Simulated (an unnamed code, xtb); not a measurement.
**Isomers of CH6FNOSi in order of energy**

9 gas-phase structures of CH6FNOSi, found in a search over its isomers (lower ones may exist). Each was relaxed with GFN2-xTB; where two conformers were screened, the lower at r2SCAN-D4/def2-SVP is listed:

A. `NCO[SiH2]F`, a singlet
B. `C[Si@](N)(O)F`, a singlet
C. `NC[Si@H](O)F`, a singlet
D. `C[NH2+][Si@H-](=O)F`, a singlet
E. `CN[Si@H](O)F`, a singlet
F. `OCN[SiH2]F`, a singlet
G. `CO[Si@H](N)F`, a singlet
H. `O[SiH2]NCF`, a singlet
I. `C[Si@-]([NH3+])(=O)F`, a singlet

Q: Make a reasoned guess at their ranking by r2SCAN-D4/def2-SVP single-point energy.

A: Calculated order at r2SCAN-D4/def2-SVP: B (0.0), E (19.8), G (23.0), I (27.9), C (36.6), D (44.1), A (47.0), F (58.2), H (65.0) kcal/mol.

Energies above the lowest of each column, in kcal/mol; the last columns are at B3LYP-D3(BJ)/def2-SVP geometries and were run for some of them only (a dash: not run or not comparable):

| structure | GFN2-xTB | HF/STO-3G | r2SCAN-D4/def2-SVP | B3LYP-D3(BJ)/def2-SVP | CCSD(T)/def2-SVP + ΔMP2/def2-TZVPP |
| --- | --- | --- | --- | --- | --- |
| B | 9.5 | 0.0 | 0.0 | 0.0 | 0.0 |
| E | 0.0 | 17.0 | 19.8 | 17.3 | 20.9 |
| G | 5.8 | 14.5 | 23.0 | – | – |
| I | 19.2 | 77.9 | 27.9 | – | – |
| C | 27.0 | 29.6 | 36.6 | – | – |
| D | 9.2 | 93.0 | 44.1 | – | – |
| A | 14.1 | 36.1 | 47.0 | – | – |
| F | 30.5 | 37.3 | 58.2 | – | – |
| H | 36.4 | 38.8 | 65.0 | – | – |

CCSD(T)/def2-SVP + ΔMP2/def2-TZVPP puts B lowest of those it was run on; GFN2-xTB picks E. Some further structures that were screened fall inside this span and aren't listed. Flexible structures stand in one conformer each, not always the lowest. Frequencies (B3LYP-D3(BJ)/def2-SVP) were run for B, E alone. The ΔMP2 step shifts differences by up to 4.3 kcal/mol, which makes them less sure. ΔMP2 is the change of the MP2 energy from the smaller to the larger basis.

Over these structures GFN2-xTB departs from r2SCAN-D4/def2-SVP by 11.0 kcal/mol on average once a common shift is removed. The r2SCAN-D4/def2-SVP energy: about 5.1 s on a shared host (unnamed code, xtb 6.7.1).

Hardware used for the timed runs behind this: 2 threads of AMD EPYC (Zen 3). The machines were shared with other jobs. The unnamed code was a development build.
